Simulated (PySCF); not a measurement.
Compound: C8H20GaO4 (charge -1).
Structure used (PBE0-D3(BJ)/def2-SVP), in Å, numbered top down from 1:
```
atom  x, y, z in Å
C1     1.4127    2.1654   -2.2785
C2     0.0024    1.6070   -2.4239
O3    -0.0945    0.2879   -2.0262
Ga4   -0.2439   -0.1959   -0.2608
O5     0.6463    1.1099    0.7166
C6     0.1935    1.5035    1.9612
C7    -0.9972    2.4504    1.8818
O8     0.5049   -1.8697   -0.0589
C9     1.8181   -2.0719   -0.4439
C10    2.8159   -1.5486    0.5832
O11   -1.9740   -0.2965    0.3663
C12   -2.4942   -1.4513    0.9184
C13   -2.6935   -2.5678   -0.0984
H14    1.6980    2.1441   -1.2152
H15    2.1256    1.5442   -2.8457
H16    1.4813    3.2040   -2.6491
H17   -0.6901    2.2763   -1.8641
H18   -0.3068    1.6882   -3.4903
H19   -0.0971    0.6396    2.6020
H20    1.0207    2.0106    2.5062
H21   -0.7415    3.3272    1.2643
H22   -1.8409    1.9226    1.4102
H23   -1.3080    2.8037    2.8812
H24    2.0424   -1.5974   -1.4254
H25    1.9937   -3.1609   -0.5907
H26    2.6606   -2.0511    1.5523
H27    3.8601   -1.7149    0.2643
H28    2.6514   -0.4703    0.7387
H29   -3.4760   -1.2135    1.3854
H30   -1.8600   -1.8515    1.7416
H31   -3.1501   -3.4612    0.3634
H32   -3.3446   -2.2243   -0.9188
H33   -1.7159   -2.8497   -0.5200
```

The closed-shell ground state was solved at several levels (PySCF, density fitting, gas phase). The calculation is non-relativistic and has no spin–orbit coupling, an omission that weighs most on gallium. No diffuse functions stand in pcSseg-1, which bears on an anion's orbital energies.

```tsv
level	basis functions	total energy (Eh)	HOMO (eV)	LUMO (eV)	gap (eV)
PBE0/def2-SVPD	450	-2541.1851	-3.09	3.54	6.63
PBE0/pcSseg-1	345	-2541.5711	-2.94	4.70	7.64
```

Task: What might PBE/pcSseg-1 (345 basis functions) give for the same quantities?

Result: Total energy -2541.4923 Eh, HOMO -1.42 eV, LUMO 3.83 eV, gap 5.25 eV.

Task: Over all these levels, which gives the widest orbital gap and which the narrowest?

Result: PBE0/pcSseg-1 (global hybrid, 25 % exact exchange) has the widest, 7.64 eV, and PBE/pcSseg-1 (GGA) the narrowest, 5.25 eV. The two share the basis. From the narrowest to the widest the HOMO moves by -1.52 eV and the LUMO by +0.87 eV.

One conformer stands for the species.

Wall-clock times with 33 atoms in the input: PBE/pcSseg-1 NMR shielding, 89 s; PBE0/pcSseg-1 NMR shielding, 91 s; TDDFT PBE0/def2-SVPD, 3.1 min. They ran on 2 threads of AMD EPYC 9R45. Each time covers all that its run computed. The hosts were shared with other jobs, which can slow a run.
